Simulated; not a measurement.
Reactions of FGaH7NSi2, SMILES `N[SiH2][Ga]([F])[SiH3]`.

Program: an electronic-structure code. Geometries: PBE0-D4/def2-TZVP. ΔE: electronic, gas phase. CBS: MP2 limit from def2 TZ/QZ plus the TZ coupled-cluster correction, frozen cores. DFT in def2-TZVPP. For Ga, Se outer-core shells are correlated without core-valence functions, which leaves a few kJ/mol of doubt a bond. Scalar relativity is left out up to krypton. One conformer a species, not always the lowest.

```csv
reaction,CCSD(T)/CBS(def2) (kJ/mol)
`N[SiH2][Ga]([F])[SiH3]` + `O[SiH](F)S` → `N[SiH2][SiH](O)S` + `[F][Ga]([F])[SiH3]`,74
`N[SiH2][Ga]([F])[SiH3]` + `C[SiH](F)F` → `[F][Ga]([F])[SiH3]` + `C[SiH](F)[SiH2]N`,88
`N[SiH2][Ga]([F])[SiH3]` + `[SiH3]S` → `N[SiH2]S[SiH3]` + `[F][GaH][SiH3]`,-65
`N[SiH2][Ga]([F])[SiH3]` + H₂Se → `N[SiH2][SeH]` + `[F][GaH][SiH3]`,-63
`N[SiH2][Ga]([F])[SiH3]` + `CCO` → `CCO[SiH2]N` + `[F][GaH][SiH3]`,?
```

Q: Fill in the missing values. (An estimate is asked.)

A: The calculation gave: `N[SiH2][Ga]([F])[SiH3]` + `CCO` → `CCO[SiH2]N` + `[F][GaH][SiH3]`: -102.5 kJ/mol.

Largest T1 diagnostic: 0.015, for `[F][Ga]([F])[SiH3]`.

Wall times of runs on species here: PBE0-D4/def2-TZVP vibrational analysis (9 runs), 4.5 s to 3.1 min each. They ran on 2 to 4 threads of various AMD EPYC and Arm Neoverse processors (where recorded). Some shared hosts; development build.
